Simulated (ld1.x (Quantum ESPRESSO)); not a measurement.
**Pseudopotential generation for Pm: RRKJ, PBEsol, scalar-relativistic.**

promethium (Pm), norm-conserving RRKJ (Kleinman–Bylander form), made with ld1.x (Quantum ESPRESSO) 7.5 (PBEsol, scalar-relativistic). Core [Kr] 4d10, reference 4f5 5s2 5p6 5d0.5 6s1.5 6p0. Waves: 5s (bound): rc 2.55 bohr; 5p (bound): rc 1.80 bohr; 5d (bound): rc 2.95 bohr; 4f (bound): rc 1.00 bohr. Local part: all-electron potential smoothed inside 2.05 bohr (lloc = -1). Core correction: none. rho0 = 0.001.

Occupied shells without a wave of their own: 6s. They enter only through the test configuration that unscreens the potential.

All-electron outer shells of the reference configuration (PBEsol, scalar-relativistic, ld1.x):

```csv
shell,level (eV),outermost node (bohr),outermost maximum (bohr)
4p,-235.84,0.31,0.58
4d,-122.06,0.29,0.60
5s,-41.25,0.70,1.29
5p,-22.08,0.75,1.46
6s,-3.34,1.74,3.77
4f,-1.59,–,0.64
5d,-1.47,0.86,2.23
6p,-1.10,2.11,5.15
```

What the tests gave:

* Cutoffs needed: 230 Ry and 300 Ry (the cutoffs (Ry, on a coarse ladder) from which the occupation-weighted sum of valence levels, in a spherical-Bessel basis at the reference potential, stays within 10 and 1 mRy of its value at 400 Ry)
* Ghost test: no extra level below or beside the all-electron valence levels (s, p, d, f tested) (spherical-Bessel basis up to 400 Ry, 20 bohr box)
* Configuration tests: 1 of 7 tests not solved or not reliable; not counted: 4f6 5s2 5p6 5d0 6s0 6p0 (solver errors, printed error -1537 eV)

Generation and tests took about 10 s on one core of a shared server CPU.
